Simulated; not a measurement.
All-electron atom: Cr IV in [Ar] 3d3 (the NIST ground configuration).

All-electron calculation, Dirac Kohn-Sham, PBEsol, spin-unpolarised, spherical densities, finite nucleus; open shells fill j = l - 1/2 first; Fermi nuclear charge, rms radius 3.6452 fm. Program: a radial shooting solver on a logarithmic mesh with Libxc functionals.

Energy parts (eV):
total: -28504.014
kinetic: 28838.274
electron-nucleus: -67287.421
Hartree: 11209.847
exchange-correlation: -1264.714

Orbitals (lengths in bohr, moments of r in powers of bohr; r(max) is where P^2 peaks):
orbital  occ.  eigenvalue (eV)   r(max)
1s1/2       2        -5912.679  0.04163
2s1/2       2        -706.5089   0.2438
2p1/2       2        -606.1513   0.1962
2p3/2       4        -597.5231   0.1985
3s1/2       2        -112.4003   0.7732
3p1/2       2         -84.2712   0.7867
3p3/2       4         -83.1997   0.7933
3d3/2       3         -39.1142   0.7909
3d5/2       0         -39.0037   0.7930

The highest occupied level is 3d3/2 at -39.114 eV. The density falls to 0.001 e/bohr^3 at r = 2.79 bohr. For comparison, the ionisation energy in NIST's Atomic Spectra Database is 49.16 eV (semi-empirical). In exact Kohn-Sham theory the highest level is minus the ionisation energy, but local and semilocal functionals leave it too shallow, through self-interaction and a potential that decays too fast; potentials with the right tail come closer. The electron density at the nucleus is 1.141e+04 e/bohr^3. Summed over all electrons, <r^2> = 13.29 bohr^2, which gives a Langevin (diamagnetic) susceptibility term of -10.5 x 10^-6 cm^3/mol.

Beside tabulated values, note that spin-unpolarised runs miss the spin-polarisation part of the exchange energy of open shells.

The run behind this took 0.1 s of wall time on one thread (processor not recorded).
